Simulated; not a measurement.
Effect of the nuclear size on the radium ion Ra3+, [Hg] 6p5. Method: Dirac Kohn-Sham, PBE, spin-unpolarised, spherical densities, finite nucleus; open shells fill j = l - 1/2 first; Fermi nuclear charge, rms radius 5.7211 fm; computed with a radial shooting solver on a logarithmic mesh with Libxc functionals. The rms radius is varied about that value; shifts are against it.

rms radius (fm)  total energy shift (eV)  density at nucleus (e/bohr^3)  1s1/2 shift (meV)  2s1/2 shift (meV)  5p1/2 shift (meV)  6s1/2 shift (meV)  6p1/2 shift (meV)  6p3/2 shift (meV)  7s1/2 (empty) shift (meV)
5.0288                             -55.9                      4.736e+06             -21900              -3540             -0.392              -9.09              0.327              0.987                      -2.00
5.189                              -43.3                      4.661e+06             -16900              -2740             -0.305              -7.03              0.253              0.764                      -1.55
5.7211                                 0                      4.434e+06              0.000              0.000              0.000              0.000              0.000              0.000                      0.000
5.9328                              17.8                      4.353e+06               6970               1120              0.128               2.89             -0.104             -0.314                      0.637
6.8596                              99.3                      4.041e+06              38900               6280              0.736               16.1             -0.576              -1.75                       3.56

Slopes of the eigenvalues against <r^2> in GHz/fm^2, as finite differences over the two radii next to the reference (eigenvalue slopes, not the field-shift constants of lines): 1s1/2 699000, 2s1/2 113000, 5p1/2 12.7, 6s1/2 290, 6p1/2 -10.4, 6p3/2 -31.5, 7s1/2 (empty) 64.0.

Cost: 5 timed runs behind this took 0.19 to 0.2 s of wall time each (median 0.2 s), on one thread (processor not recorded).
